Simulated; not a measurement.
The numbers below are computed, except where a source is named.
Lv I, configuration [Rn] 5f14 6d10 7s2 7p4 (a chosen configuration; the ground configuration is not known). Code: a radial shooting solver on a logarithmic mesh with Libxc functionals. Model: scalar-relativistic Kohn-Sham, exchange-only LDA, spin-polarised, spherical densities, point nucleus; open shells are filled with parallel spins first (spin-orbit coupling, left out, can overturn this in heavy ions).

Normalised radial functions P(r) = r R(r), r in bohr:

r	7p down
0.002146	0.0071
0.002955	0.0112
0.00407	0.0175
0.005649	0.0269
0.00778	0.0396
0.01071	0.0552
0.01475	0.0706
0.02032	0.0785
0.02798	0.0666
0.03853	0.0227
0.05307	-0.0481
0.07308	-0.1025
0.1006	-0.0704
0.1386	0.0585
0.1909	0.1424
0.2628	0.0174
0.362	-0.1813
0.4985	-0.1052
0.6865	0.2037
0.9529	0.2745
1.312	-0.0675
1.807	-0.4811
2.489	-0.6386
3.427	-0.5283
4.72	-0.3152
6.5	-0.1358
8.951	-0.0393

7p down: eigenvalue -3.581 eV, 5 radial nodes at r = 0.0431, 0.122, 0.270, 0.559, 1.25 bohr, <r> = 3.13 bohr, 90 % of the charge inside 4.77 bohr.

Run time: the calculation behind this took 0.46 s (wall time) on one thread (processor not recorded).
